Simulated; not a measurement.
Molecule: sum formula AlO₂FH₂, net charge 0, singlet state. SMILES: [OH][Al]([OH])[F]

Atoms: O1, Al2, O3, F4, H5, H6. Bonds: O1-Al2, O1-H5, Al2-O3, Al2-F4, O3-H6.

Optimised bond lengths (Å) and angles (degrees) at several levels: HF/def2-TZVP with the program; SVWN5/def2-TZVP with the program; r2SCAN/def2-TZVP with the program; B3LYP-D3(BJ)/def2-TZVP with the program; PBE0/def2-TZVP with the program.

```csv
coordinate,HF/def2-TZVP,SVWN5/def2-TZVP,r2SCAN/def2-TZVP,B3LYP-D3(BJ)/def2-TZVP,PBE0/def2-TZVP
O1-Al2,1.664,1.679,___,1.687,1.683
O1-H5,0.936,0.967,0.957,0.957,0.954
Al2-O3,1.664,1.679,___,1.687,1.683
Al2-F4,1.619,1.635,___,1.643,1.637
Al2-O1-H5,130.6,125.1,___,125.6,125.1
O1-Al2-O3,125.6,127.3,___,126.6,126.5
O1-Al2-F4,117.2,116.3,___,116.7,116.8
```

Question: What belongs in the gaps?

Answer: 
- O1-Al2, r2SCAN/def2-TZVP: 1.685
- Al2-O3, r2SCAN/def2-TZVP: 1.685
- Al2-F4, r2SCAN/def2-TZVP: 1.639
- Al2-O1-H5, r2SCAN/def2-TZVP: 125.2
- O1-Al2-O3, r2SCAN/def2-TZVP: 127.0
- O1-Al2-F4, r2SCAN/def2-TZVP: 116.5
